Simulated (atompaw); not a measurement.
## u(r) = r·R(r): atom against pseudo-atom (Po)

Columns: radius, all-electron u(r) and pseudo u(r) of the 6s shell (level -21.12 eV) of polonium in the configuration [Xe] 4f14 5d10 6s2 6p3.5; LDA (PW92), scalar-relativistic, PAW (atompaw) scheme, atompaw 4.2.0.5.

```csv
r (bohr),all-electron,pseudo
0.088,-0.0965,0.0487
0.177,-0.0470,0.0982
0.265,0.2660,0.1477
0.354,0.1945,0.1985
0.442,-0.0736,0.2495
0.531,-0.3108,0.3019
0.619,-0.4207,0.3543
0.708,-0.4051,0.4077
0.796,-0.2993,0.4604
0.885,-0.1406,0.5130
0.973,0.0355,0.5638
1.062,0.2106,0.6131
1.150,0.3676,0.6588
1.238,0.5017,0.7008
1.327,0.6116,0.7385
1.415,0.6952,0.7702
1.504,0.7563,0.7959
1.592,0.7961,0.8141
1.681,0.8185,0.8248
1.769,0.8260,0.8273
1.858,0.8214,0.8215
1.946,0.8073,0.8073
2.035,0.7856,0.7856
2.123,0.7585,0.7585
2.212,0.7269,0.7269
2.300,0.6930,0.6930
```

Q: How many radial nodes do the two functions have?

A: The all-electron 6s function has n − l − 1 = 5 (the table is too coarse to show those close to the nucleus); the pseudo-wave has 0, since the states of the same l below it are removed with the core.

Q: At about which radius was the pseudo-wave matched?

A: 1.90 bohr, where the columns begin to agree (steps of 0.09 bohr).

Q: Where does each function peak?

A: Outermost all-electron maximum near 1.77 bohr, pseudo maximum near 1.77 bohr (to the table’s step).

Q: Is the pseudo-wave norm-conserving?

A: No, it belongs to a PAW set: the norm inside the radius is not constrained, and the difference is carried by the augmentation charge.

The atompaw run behind this needed 19 s on one thread (processor not recorded).
